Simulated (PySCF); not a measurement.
# 29Si chemical shifts

- shielding tensors at PBE0/pcSseg-1 (GIAO)
- coordinates at the GFN2-xTB level
- program: PySCF 2.14.0 with density-fitted response routines
- equivalent nuclei averaged, no relativistic terms, one conformer, no solvent model

Shieldings were converted by a linear fit to measured shifts: 29Si (scatter 8.9 ppm rms, 25.8 ppm with the 6 outliers that the fit left out vs TMS, solution or neat liquid). A few per cent of atoms miss by over 2 rms, more outside the fitted compound classes.

(1) Give the 29Si shifts of `C[SiH2]O[Si@@H](C)C(=O)O`, `N#CC(F)(F)[C@@H]1C[SiH2]O[SiH2]1`, `C[C@@](CF)(CCl)C[SiH2]Cl`, `C#CC(=O)C[SiH2]OC=C`, `F[C@]12C[C@H](C1)[Si@@H]([SiH3])[SiH2]2`.

(2) Order these by 29Si shift, lowest first.
A. N#C[SiH](C#N)C#N
B. C[C@@H](CC(Cl)Cl)[C@H](F)[SiH3]
C. C#CCC(=O)O[SiH2]C=C
D. CC1=C[P@](=O)(CO)C=C1[SiH3]

Answers

(1) 
```
                                                             compound                                              environment  δ (ppm)
            [CH3:1][SiH2:2][O:3][Si@@H:4]([CH3:5])[C:6](=[O:7])[OH:8]                         Si2: silicon bonded to C, O, 2 H    -20.2
            [CH3:1][SiH2:2][O:3][Si@@H:4]([CH3:5])[C:6](=[O:7])[OH:8]                         Si4: silicon bonded to 2 C, O, H    -35.0
[N:1]#[C:2][C:3]([F:4])([F:5])[C@@H:6]1[CH2:7][SiH2:8][O:9][SiH2:10]1   Si8: silicon bonded to C, O, 2 H, in a 5-membered ring     -7.3
[N:1]#[C:2][C:3]([F:4])([F:5])[C@@H:6]1[CH2:7][SiH2:8][O:9][SiH2:10]1  Si10: silicon bonded to C, O, 2 H, in a 5-membered ring    -15.0
                                             C[C@@](CF)(CCl)C[SiH2]Cl                             silicon bonded to C, Cl, 2 H    -21.6
                                                  C#CC(=O)C[SiH2]OC=C                              silicon bonded to C, O, 2 H    -24.8
    [F:1][C@:2]12[CH2:3][C@H:4]([CH2:5]1)[Si@@H:6]([SiH3:7])[SiH2:8]2  Si6: silicon bonded to C, 2 Si, H, in a 5-membered ring    -55.6
    [F:1][C@:2]12[CH2:3][C@H:4]([CH2:5]1)[Si@@H:6]([SiH3:7])[SiH2:8]2  Si8: silicon bonded to C, Si, 2 H, in a 5-membered ring    -70.4
    [F:1][C@:2]12[CH2:3][C@H:4]([CH2:5]1)[Si@@H:6]([SiH3:7])[SiH2:8]2                           Si7: silicon bonded to Si, 3 H   -102.9
```

(2) A (-96.0 ppm, silicon bonded to 3 C, H), D (-70.7 ppm, silicon bonded to C, 3 H), B (-62.2 ppm, silicon bonded to C, 3 H), C (-29.3 ppm, silicon bonded to C, O, 2 H).

Cost: 9 timed runs behind this (PBE0/pcSseg-1 NMR shielding; inputs of 8 to 21 atoms) needed 9.5 s to 2.1 min of wall time each (median 84 s), on one thread of various AMD EPYC, Arm Neoverse and Intel Xeon processors (where recorded). Some hosts were shared, so the times are rough.
